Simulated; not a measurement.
input.yaml

```yaml
crystal:
  periodic: [false, false, false]
  atoms:
    - { symbol: W, position_ang: [0.0, 0.0, 0.0] }
    - { symbol: H, position_ang: [0.0, 0.0, 2.07] }
    - { symbol: H, position_ang: [1.72, 0.0, 0.0] }
    - { symbol: F, position_ang: [0.0, 1.85, 0.0] }
    - { symbol: H, position_ang: [-1.72, 0.0, 0.0] }
    - { symbol: H, position_ang: [0.0, -1.72, 0.0] }
    - { symbol: H, position_ang: [0.0, 0.0, -1.72] }
    - { symbol: "N", position_ang: [1.5641, 1.6294, 0.7505] }
    - { symbol: H, position_ang: [2.4032, 1.3328, 1.3263] }
    - { symbol: H, position_ang: [1.4216, 2.6516, 0.5089] }
    - { symbol: H, position_ang: [0.7512, 0.7826, 1.9573] }
basis:
  gaussian: { orbitals: def2-SVP }
hamiltonian:
  xc: b3lyp
  dispersion: d4
relax:
  f_tol: 0.15
  max_steps: 25
  restrain:
    - { distance: [0, 7], at: 3.28, k: 30.0 }
    - { distance: [10, 1], at: 1.86, k: 30.0 }
    - { distance: [0, 1], at: 1.72, k: 30.0 }
    - { distance: [10, 7], at: 1.06, k: 30.0 }
```

Launched with:

```bash
$ dft run input.yaml --threads 2 --pin off --max-ram 3072MiB --backend cpu --events-out ev --progress --plain --runs-dir out
```

Hardware: 2 threads of Arm Neoverse V2 (shared host).

Question: Roughly how long does this run take, and how much memory?

Answer: 68 s, with a peak of 0.21 GiB, for 20 ionic steps.
